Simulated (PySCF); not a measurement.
# Two-photon absorption: SMILES CB(C)C([SiH3])=C=C[SiH3], C5H13BSi2

Geometry (Å), atoms numbered from 1 in this order:
```xyz
21

C    -1.312   -0.284   -2.439
B    -1.515    0.507   -1.098
C    -2.643    1.599   -0.970
C    -0.592    0.242    0.150
Si   -0.719    1.227    1.745
C     0.313   -0.712    0.086
C     1.237   -1.634   -0.003
Si    2.944   -1.230   -0.650
H    -2.277   -0.644   -2.832
H    -0.600   -1.120   -2.396
H    -0.946    0.436   -3.195
H    -3.386    1.255   -0.226
H    -3.180    1.810   -1.906
H    -2.248    2.548   -0.568
H    -0.492    2.681    1.477
H    -2.083    1.082    2.339
H     0.298    0.748    2.728
H     0.991   -2.659    0.305
H     3.977   -1.461    0.406
H     2.972    0.201   -1.069
H     3.276   -2.104   -1.816
```

The calculation used TDDFT CAM-B3LYP/aug-cc-pVDZ excited states, vertical, gas phase (PySCF 2.14.0). Geometry: PBE0-D3(BJ)/def2-SVP.

Problem. How strongly do the lowest singlets absorb one photon, and two photons of half the energy?

Solution. δ for parallel linear polarisation; σ at the peak of a Lorentzian of half width 0.1 eV, single beam; Ω is circular over linear.
| state | E (eV) | f | photon λ (nm) | δ (au) | σ (GM) | Ω | main |
| --- | --- | --- | --- | --- | --- | --- | --- |
| S1 | 4.55 | 0.001 | 545 | 0.58 | 0.00 | 0.97 | HOMO→LUMO 0.93 |
| S2 | 5.73 | 0.227 | 433 | 114 | 1.37 | 0.98 | HOMO−1→LUMO 0.85 |
| S3 | 6.03 | 0.001 | 411 | 0.34 | 0.01 | 1.46 | HOMO−2→LUMO 0.47, HOMO−1→LUMO+5 0.18 |
| S4 | 6.09 | 0.002 | 407 | 0.58 | 0.01 | 1.17 | HOMO−2→LUMO 0.39, HOMO−1→LUMO+5 0.22 |
| S5 | 6.40 | 0.017 | 388 | 33.4 | 0.50 | 0.82 | HOMO→LUMO+1 0.66, HOMO→LUMO+2 0.08 |
| S6 | 6.62 | 0.589 | 375 | 12.9 | 0.21 | 0.90 | HOMO→LUMO+5 0.28, HOMO→LUMO+2 0.22 |

Among these, the strongest one-photon state is S6, the strongest two-photon state S2, with a dipole change of 2.2 D (relaxed, norm of the difference vector).

Cost: the PySCF run behind this (21 atoms in its input) took 2.7 min of wall time on one thread of Arm Neoverse V1. The host was shared, so the time is rough.
